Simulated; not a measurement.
The input (input.yaml):

```yaml
crystal:
  periodic: [false, false, false]
  atoms:
    - { symbol: B, position_ang: [-0.021483, 0.231013, 0.075614] }
    - { symbol: F, position_ang: [0.195044, -0.007171, 1.676503] }
    - { symbol: Cl, position_ang: [1.370129, -0.44234, -0.811102] }
    - { symbol: O, position_ang: [-1.302687, -0.018306, -0.287143] }
    - { symbol: H, position_ang: [-1.385968, -0.756656, -0.89797] }
    - { symbol: H, position_ang: [0.150845, 1.540054, 0.315478] }
    - { symbol: H, position_ang: [0.221222, 1.070309, 1.25132] }
basis:
  gaussian: { orbitals: def2-SVP }
hamiltonian:
  xc: pbe0
  dispersion: d4
md:
  timestep: 0.5
  n_steps: 200
  ensemble: nve
  temperature: 300.0
  initial_velocities: maxwell_boltzmann
  seed: 9702
```

Launched with:

```bash
$ dft run input.yaml --threads 1 --pin off --max-ram 2048MiB --backend cpu --events-out ev --progress --plain --runs-dir out
```

Hardware: 1 thread of Arm Neoverse V1 (shared host).

Roughly how long does this run take, and how much memory?

7.8 min, with a peak of 0.16 GiB, for 201 ionic steps.
